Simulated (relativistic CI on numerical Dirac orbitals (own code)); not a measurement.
**Lr II: what numerical and physical settings do to a radial Dirac CI calculation**

Reference input:

```
atom Lr  Z=103  charge=1  electrons=102
nucleus A=266  rms_radius_fm=5.9465
hamiltonian dirac-coulomb  breit=on  qed=on  c_scale=1
orbitals kli  potential=per-configuration
slater_scale 1
correlation none
mixing on
grid step=0.0125 r_max=161.8
scf mixing=0.4 start=green max_iterations=150 tolerance=2e-08 node_fill=0.05
configurations
  [Rn] 5f14 7s2
  [Rn] 5f14 6d 7s
  [Rn] 5f14 6d2
end
```

Computed lowest total energy -37608.18330 Ha, first excitation 19588.6 cm⁻¹, 40 SCF steps. Runs with settings changed; * marks those that are bad on purpose:

| Changed | Outcome | Lowest level | ΔE (Ha) | First excitation (cm⁻¹) | SCF steps | Message |
| --- | --- | --- | --- | --- | --- | --- |
| iteration limit 30, SCF tolerance 0.0001 | converged | 7s2 1S_0 | 1.04e-06 | 19591.6 | 29 |  |
| iteration limit 20, Slater scale 0.6 | converged | 7s2 1S_0 | 0.00578 | 19357.3 | 40 |  |
| Slater scale 0.5 | converged | 7s2 1S_0 | 0.00691 | 19368.4 | 40 |  |
| grid step 0.006 | converged | 7s2 1S_0 | -0.000304 | 19588.6 | 40 |  |
| SCF mixing 0.001 * | not converged |  |  |  | 148 | SCF of 1s2 2s2 2p6 3s2 3p6 3d10 4s2 4p6 4d10 4f14 5s2 5p6 5d10 5f14 6s2 6p6 6d2 did not converge |
| nuclear radius 5946.5063 fm * | converged | 6d2 3F_2 | 21300 | 1053.7 | 36 |  |

With so few configurations and no correlation, terms lie too far apart (by 10 to 50 % near neutrality), their order can be wrong, and levels of other configurations are missing.
